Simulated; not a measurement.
Gas-phase electronic energies from the program, PBE0-D4/def2-TZVP geometries. CCSD(T)/CBS adds triple-zeta CCSD(T) − MP2 to the extrapolated MP2 energy (def2 sets, frozen cores). DFT in def2-TZVPP. B3LYP here is the variant with VWN-RPA as its local correlation; programs differ in this. Each species was taken in one conformer, which may not be the lowest.

Reaction (substitution at a C–C bond): `CC(F)C=N` + `N=C[SiH3]` → `C/N=C\[SiH3]` + `N=CCF`

| level | ΔE (kcal/mol) | difference from CCSD(T)/CBS |
| --- | --- | --- |
| PBE-D4 | 6.6 | -2.7 |
| r2SCAN-D4 | 7.8 | -1.5 |
| PBE0-D4 | 7.6 | -1.7 |
| B3LYP-D4 | 7.5 | -1.8 |
| ωB97X-V | 8.8 | -0.5 |
| ωB97M-V | 9.1 | -0.2 |
| B2PLYP | 8.5 | -0.8 |
| PBE | 6.8 | -2.5 |
| r2SCAN | 7.8 | -1.5 |
| PBE0 | 7.8 | -1.5 |
| B3LYP | 7.9 | -1.4 |
| HF/def2-TZVPP | 9.9 | 0.6 |
| MP2/def2-TZVPP | 9.1 | -0.2 |
| SCS-MP2/def2-TZVPP | 9.1 | -0.2 |
| CCSD/def2-TZVPP | 9.4 | 0.1 |
| CCSD(T)/def2-TZVPP | 9.1 | -0.2 |
| HF/def2-QZVPP | 9.8 | 0.5 |
| MP2/def2-QZVPP | 9.2 | -0.1 |
| SCS-MP2/def2-QZVPP | 9.2 | -0.1 |
| HF/CBS(def2) | 9.8 | 0.5 |
| MP2/CBS(def2) | 9.3 | 0.0 |
| CCSD/CBS(def2) | 9.6 | 0.3 |
| CCSD(T)/CBS | 9.3 | 0 |

Largest T1 diagnostic among the species: 0.012.

From PBE to PBE0 (25 % exact exchange), in def2-TZVPP and without D4, ΔE moves by +0.9 kcal/mol. In def2-TZVPP, CCSD(T) changes the Hartree–Fock value by −0.8 kcal/mol (the triples alone add −0.3 kcal/mol) and MP2 changes it by −0.8 kcal/mol.

CCSD(T)/CBS has its own doubt, a few kJ/mol and more with outer-core shells, so smaller differences from it don't rank the levels.

Wall-clock times of runs on species here (8 to 11 atoms): PBE-D4/def2-TZVPP single point (4 runs), 1.6 to 3.6 s each; r2SCAN-D4/def2-TZVPP single point (4 runs), 3.1 to 7.5 s each; MP2/def2-QZVPP single point (4 runs), 11 to 33 s each; CCSD(T)/def2-TZVPP single point (4 runs), 20 s to 8.3 min each. They ran on 2 to 4 threads of Arm Neoverse V1 or Arm Neoverse V2. The hosts were shared with other jobs. The program was a development build.
